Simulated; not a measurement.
Single points on In(NCMe)H3 (C2H6InN).

```yaml
crystal:
  periodic: [false, false, false]
  atoms:
    - {symbol: C, position_ang: [-0.004856, -0.001568, 0.911909]}
    - {symbol: C, position_ang: [0.000935, -0.004391, 2.363918]}
    - {symbol: In, position_ang: [0.000521, 0.005050, -2.691257]}
    - {symbol: N, position_ang: [-0.009236, 0.000206, -0.254404]}
    - {symbol: H, position_ang: [-1.037335, -0.038935, 2.749527]}
    - {symbol: H, position_ang: [0.493228, 0.912274, 2.745088]}
    - {symbol: H, position_ang: [0.551744, -0.888800, 2.741217]}
    - {symbol: H, position_ang: [1.745531, 0.006692, -2.844170]}
    - {symbol: H, position_ang: [-0.871415, 1.515031, -2.857773]}
    - {symbol: H, position_ang: [-0.869118, -1.505548, -2.864054]}
basis:
  gaussian: {orbitals: def2-SVP, initial_orbitals: start.molden}
hamiltonian: {xc: pbe0, dispersion: d4}
scf: {omitted_lower_state_checks: [starts]}
output: {orbitals: {seedname: orbitals}}
```

The file start.molden holds the orbitals of an earlier run on this structure, at another level or in another basis.

```sh
$ dft run in.yaml --threads 2 --pin off --events-out ev --progress --plain --max-ram 4352MiB
```

Output, abridged:

```
Functional definition: PBE0
1203 factors; their error is unknown
mean field evaluation 1: about -8826.7131 eV, gradient 3.0e1 eV
mean field evaluation 2: about -8826.9567 eV, gradient 2.9e-1 eV
mean field evaluation 4: about -8827.0736 eV, gradient 4.7e-4 eV
mean field -8827.07360547 eV, -324.3889717958 hartree, gradient 3.3e-6 eV, S^2 0.000000; 0 other end points of the search recorded, 0 dependent functions left out
reference -8827.07364765 eV, -324.3889733457 hartree; 23, 23 occupied and 75, 75 virtual orbitals, 1203 factors
Total energy: -8827.20902211 eV, -324.3939482653 hartree
Checks for a lower state left out: starts
```

It took 1.9 s on 2 threads of Arm Neoverse V1 on a shared host.

The first input with `hamiltonian: {xc: pbe, dispersion: d4}` (abridged; 1.3 s):

```
Functional definition: PBE
mean field -8826.72686957 eV, -324.3762294865 hartree, gradient 3.2e-5 eV, S^2 0.000000
Total energy: -8826.88629853 eV, -324.3820883927 hartree
Checks for a lower state left out: starts
```

The first input with `gaussian: {orbitals: def2-TZVP, initial_orbitals: start.molden}`, `hamiltonian: {xc: {name: B2PLYP}}` and without the key `output` (abridged; 7 s):

```
Functional definition: B2PLYP
mean field -8819.51901428 eV, -324.1113456901 hartree, gradient 1.4e-6 eV, S^2 0.000000
7 core orbitals not correlated: weight in the atoms' cores, before any rotation towards them, 1.000 or more for the frozen orbitals, at most 0.000 for the correlated occupied ones
second order -26.95533731 eV of doubles, -0.00000000 eV of singles
Total energy: -8826.79716462 eV, -324.3788127819 hartree
Checks for a lower state left out: starts
```

Geometry: PBE-D4/def2-SVP.

In the def2 sets In takes a core potential; there is no spin–orbit coupling. Correlated methods freeze 7 core orbitals; core or outer-core shells of In are correlated, in sets that lack core-valence functions.
